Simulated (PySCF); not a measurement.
# Field gradients at the hydrogen positions

Compound: C5H8P2Si.
Structure used (GFN2-xTB), in Å, numbered top down from 1:
```
atom  x, y, z in Å
C1    -1.128    1.610    0.614
C2     0.028    0.734    0.206
P3     1.566    1.580    0.241
C4     2.715    0.376   -0.245
C5     2.485   -0.933   -0.578
P6     0.970   -1.778   -0.620
C7    -0.213   -0.581   -0.135
Si8   -1.979   -1.288   -0.128
H9    -1.589    1.232    1.526
H10   -0.786    2.629    0.797
H11   -1.892    1.633   -0.162
H12    3.741    0.733   -0.281
H13    3.342   -1.540   -0.855
H14   -2.801   -0.556   -1.099
H15   -1.893   -2.699   -0.497
H16   -2.574   -1.142    1.205
```

Level: PBE0/pcSseg-1 (PySCF, non-relativistic); Q(2H) = 0.00286 b; rigid geometry, the same for H and D, with no vibrational averaging.

Problem. Rank these positions by the coupling χzz of a deuteron there, largest first.
A. H12 (aromatic hydrogen)
B. H10 (methyl hydrogen)
C. H15 (Si–H hydrogen)

Solution. A (211 kHz), B (205 kHz), C (109 kHz).

Problem. Give the electric field gradient Vzz (the principal value of largest size), its asymmetry and the 2H coupling at each hydrogen.

Solution. 
| atom | bonded to | bond length (Å) | Vzz (au) | η | χzz (kHz) |
| --- | --- | --- | --- | --- | --- |
| H9 | C1 | 1.090 | 0.3091 | 0.02 | 208 |
| H10 | C1 | 1.090 | 0.3047 | 0.05 | 205 |
| H11 | C1 | 1.089 | 0.3095 | 0.03 | 208 |
| H12 | C4 | 1.087 | 0.3146 | 0.06 | 211 |
| H13 | C5 | 1.087 | 0.3157 | 0.06 | 212 |
| H14 | Si8 | 1.467 | 0.1603 | 0.02 | 108 |
| H15 | Si8 | 1.462 | 0.1619 | 0.02 | 109 |
| H16 | Si8 | 1.466 | 0.1608 | 0.02 | 108 |

Problem. Average by the element that carries the hydrogen.

Solution. on C: 209 kHz over 5 positions, mean bond length 1.088 Å; on Si: 108 kHz over 3 positions, mean bond length 1.465 Å.

Geometry: GFN2-xTB; no solvent, vibrations or thermal averaging. GFN2-xTB bond lengths can be off by several hundredths of an ångström, more for odd bonds, and the gradients follow them. With so small a basis the couplings can be 20 % off.

These values come from a run that also computed NMR shieldings. On one thread of an Arm Neoverse V1, shared host, this took 32 s.
